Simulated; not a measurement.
Values are calculated unless marked as measured or tabulated.
Neutral bromine, 35 electrons, occupied as [Ar] 3d10 4s2 4p5. Code: a radial shooting solver on a logarithmic mesh with Libxc functionals. Model: scalar-relativistic Kohn-Sham, B86b exchange with PBE correlation, spin-polarised, spherical densities, point nucleus; open shells are filled with parallel spins first.

Local quantities along the radius. ELF = 1/(1 + alpha^2) is the electron localisation function; alpha = (tau - tau_W)/tau_unif compares the Pauli kinetic energy density with that of the uniform gas (summed over spins); -r V(r) is the screened charge that the Kohn-Sham potential of spin up presents (atomic units); r v_xc is r times the local exchange-correlation potential of spin up (hartree bohr); s = |grad rho|/(2 (3 pi^2)^(1/3) rho^(4/3)) is the reduced gradient. tau is taken from the large components.

r (bohr),ELF,alpha,-r V(r),r v_xc,s
0.00188,1.000,0.01938,34.77,-0.1022,0.5393
0.002154,1.000,0.01955,34.72,-0.1092,0.5211
0.002468,1.000,0.01983,34.67,-0.1174,0.5060
0.002827,1.000,0.02025,34.62,-0.1268,0.4937
0.003239,1.000,0.02083,34.56,-0.1376,0.4839
0.003711,1.000,0.02159,34.49,-0.1497,0.4766
0.004218,0.999,0.02250,34.41,-0.1626,0.4717
0.004833,0.999,0.02372,34.32,-0.1778,0.4686
0.005537,0.999,0.02527,34.21,-0.1946,0.4676
0.006343,0.999,0.02722,34.09,-0.2133,0.4688
0.007267,0.999,0.02969,33.95,-0.2337,0.4722
0.008326,0.999,0.03285,33.79,-0.2558,0.4779
0.009539,0.999,0.03693,33.61,-0.2797,0.4860
0.01093,0.998,0.04228,33.41,-0.3051,0.4968
0.01252,0.998,0.04939,33.17,-0.3318,0.5106
0.01434,0.997,0.05904,32.91,-0.3594,0.5278
0.01643,0.995,0.07241,32.62,-0.3874,0.5486
0.01883,0.992,0.09138,32.28,-0.4152,0.5735
0.02157,0.986,0.1190,31.91,-0.4418,0.6027
0.02471,0.975,0.1603,31.50,-0.4664,0.6361
0.02831,0.952,0.2235,31.04,-0.4880,0.6728
0.03244,0.906,0.3217,30.52,-0.5059,0.7101
0.03687,0.823,0.4633,30.00,-0.5190,0.7403
0.04224,0.680,0.6865,29.38,-0.5292,0.7565
0.04839,0.505,0.9899,28.70,-0.5363,0.7398
0.05544,0.365,1.319,27.95,-0.5413,0.6730
0.06352,0.300,1.528,27.14,-0.5487,0.5567
0.07277,0.313,1.482,26.27,-0.5740,0.4246
0.08338,0.401,1.222,25.36,-0.6306,0.3267
0.09552,0.541,0.9203,24.39,-0.7062,0.2893
0.1094,0.676,0.6924,23.34,-0.7795,0.3062
0.1254,0.761,0.5610,22.23,-0.8379,0.3595
0.1436,0.789,0.5166,21.05,-0.8749,0.4347
0.1646,0.759,0.5630,19.81,-0.8868,0.5211
0.1886,0.647,0.7386,18.52,-0.8744,0.6014
0.216,0.451,1.104,17.19,-0.8452,0.6350
0.2475,0.286,1.579,15.81,-0.8108,0.5608
0.2835,0.252,1.723,14.41,-0.8102,0.3837
0.3223,0.344,1.379,13.15,-0.8998,0.2437
0.3692,0.533,0.9354,11.81,-1.018,0.2095
0.423,0.691,0.6687,10.47,-1.114,0.2614
0.4846,0.765,0.5542,9.178,-1.170,0.3527
0.5552,0.776,0.5379,7.964,-1.177,0.4649
0.6361,0.731,0.6073,6.863,-1.136,0.5952
0.7288,0.613,0.7949,5.882,-1.056,0.7389
0.8349,0.419,1.178,5.016,-0.9602,0.8640
0.9566,0.245,1.755,4.251,-0.8719,0.8861
1.096,0.193,2.042,3.577,-0.8138,0.7384
1.256,0.286,1.579,3.044,-0.8518,0.5483
1.439,0.523,0.9545,2.598,-0.9295,0.4851
1.648,0.728,0.6116,2.181,-0.9744,0.5433
1.888,0.806,0.4903,1.802,-0.9806,0.6688
2.163,0.808,0.4878,1.473,-0.9492,0.8405
2.478,0.759,0.5634,1.194,-0.8842,1.065
2.817,0.667,0.7069,0.9738,-0.7981,1.346
3.227,0.516,0.9678,0.7803,-0.6921,1.759
3.697,0.334,1.413,0.6306,-0.5904,2.356
4.236,0.171,2.201,0.5225,-0.5062,3.263
4.853,0.069,3.681,0.4386,-0.4328,4.715
5.56,0.022,6.720,0.3591,-0.3572,7.169
6.37,0.005,13.64,0.2787,-0.2782,11.55
7.298,0.001,31.40,0.2036,-0.2035,19.84

On this mesh the ELF has minima near r = 0.064, 0.28, 1.1 bohr, which separate the shells, and maxima near 0.0016 (1.00), 0.14 (0.79), 0.56 (0.78), 2.2 (0.81).

Cost: the calculation behind this needed 0.19 s on one thread of Arm Neoverse V2. The host was shared with other jobs, which can slow a run.
